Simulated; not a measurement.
Input: A basis named .json is the Basis Set Exchange file of that set.

Input:
```yaml
crystal:
  periodic: [false, false, false]
  atoms:
    - {symbol: In, position_ang: [-0.00000000, -0.00000000, -0.27269741]}
    - {symbol: O, position_ang: [0.00000000, 0.00000000, 1.67027163]}
basis:
  gaussian:
    orbitals: def2-QZVPPD.json
    fitting: {mean_field: def2-universal-jkfit, correlation: def2-QZVPPD-RIFIT.json}
total_charge: -1
magnetization: {spin_polarized: false}
correlation: {method: mp2, electrons: outside_noble_gas}
```

### Question
What final total energy does it print?

### Answer
-264.45743 Eh (RI-MP2/def2-QZVPPD). The basis has 154 functions. In carries the def2 effective core potential, and 10 orbitals (In 4s, 4p and 4d, O 1s) are frozen, leaving 5 occupied orbitals correlated.
